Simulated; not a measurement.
Reaction (ligand exchange at the Si–C bond): `COC#C[SiH3]` + `CC[SiH2]O` → `CC[SiH2]O[SiH3]` + `C#COC`

Computed with an electronic-structure code on PBE0-D4/def2-TZVP structures; ΔE is electronic, products minus reactants. CBS: MP2 limit from def2 TZ/QZ plus the TZ coupled-cluster correction, frozen cores. This one scheme is used for every species. Functionals use def2-TZVPP. Each species was taken in one conformer, which may not be the lowest.

`COC#C[SiH3]`:

```xyz
11

C     0.272    2.191    1.206
O     1.078    1.491    0.246
C     0.599    0.368   -0.153
C     0.171   -0.694   -0.546
Si   -0.457   -2.279   -1.142
H    -0.705    2.416    0.776
H     0.808    3.109    1.434
H     0.156    1.583    2.105
H    -1.765   -2.567   -0.498
H    -0.647   -2.244   -2.615
H     0.490   -3.374   -0.812
```

`CC[SiH2]O`:

Cartesian coordinates in Å:
```
C -0.344 0.740 -1.266
C 0.640 0.643 -0.104
Si 0.106 -0.549 1.231
O -0.073 -2.091 0.663
H -1.336 1.053 -0.926
H -0.458 -0.223 -1.771
H -0.015 1.461 -2.019
H 1.629 0.339 -0.464
H 0.777 1.625 0.366
H -1.185 -0.071 1.811
H 1.134 -0.634 2.299
H -0.874 -2.295 0.180
```

`CC[SiH2]O[SiH3]`:

Cartesian coordinates in Å:
```
C 1.033 -1.697 -0.336
C 1.470 -0.273 -0.002
Si 0.337 0.606 1.191
O -1.196 0.669 0.607
Si -2.154 1.139 -0.625
H 1.729 -2.181 -1.025
H 0.975 -2.317 0.562
H 0.046 -1.711 -0.805
H 1.547 0.329 -0.915
H 2.473 -0.271 0.441
H 0.276 -0.125 2.484
H 0.825 1.992 1.435
H -3.547 0.728 -0.322
H -1.717 0.496 -1.894
H -2.098 2.615 -0.796
```

`C#COC`:

Cartesian coordinates in Å:
```
C 1.626 -1.304 -0.060
C 0.982 -0.325 0.197
O 0.312 0.739 0.488
C -1.035 0.752 -0.001
H 2.210 -2.164 -0.280
H -1.037 0.684 -1.090
H -1.462 1.699 0.320
H -1.596 -0.081 0.427
```

Q: Is it downhill or uphill in electronic energy at CCSD(T)/CBS, and by how much? (Estimate.)

A: The calculation gave: Downhill: ΔE = -60.0 kJ/mol.

Q: What do these levels give: PBE-D4, PBE, PBE0, MP2/def2-QZVPP, SCS-MP2/def2-QZVPP, HF/CBS(def2)? (An estimate is asked.)

A: the program gave: PBE-D4 -45.0, PBE -41.6, PBE0 -48.2, MP2/def2-QZVPP -58.8, SCS-MP2/def2-QZVPP -62.3, HF/CBS(def2) -76.2 kJ/mol.

Largest T1 diagnostic among the species: 0.013.

In def2-TZVPP, CCSD(T) changes the Hartree–Fock value by +15.0 kJ/mol (the triples alone add +3.5 kJ/mol) and MP2 changes it by +16.4 kJ/mol. From PBE to PBE0 (25 % exact exchange), in def2-TZVPP and without D4, ΔE moves by −6.6 kJ/mol.

Wall-clock times of runs on species here (8 to 15 atoms): PBE-D4/def2-TZVPP single point (4 runs), 1.2 to 5.5 s each on 2 to 4 threads, plus one NVIDIA H100 GPU for one of the runs; MP2/def2-QZVPP single point (3 runs), 4.4 to 19 s each on 2 to 4 threads, plus one NVIDIA H100 GPU for one of the runs; CCSD(T)/def2-QZVPP single point, 71 s on one NVIDIA H100 GPU, with 2 threads; PBE0-D4/def2-TZVP vibrational analysis (2 runs), 65 s to 2.4 min each on 4 threads. They ran on various AMD EPYC, Arm Neoverse and Intel Xeon processors (where recorded). Some hosts and some GPUs were shared, so the times are rough. The program was a development build.
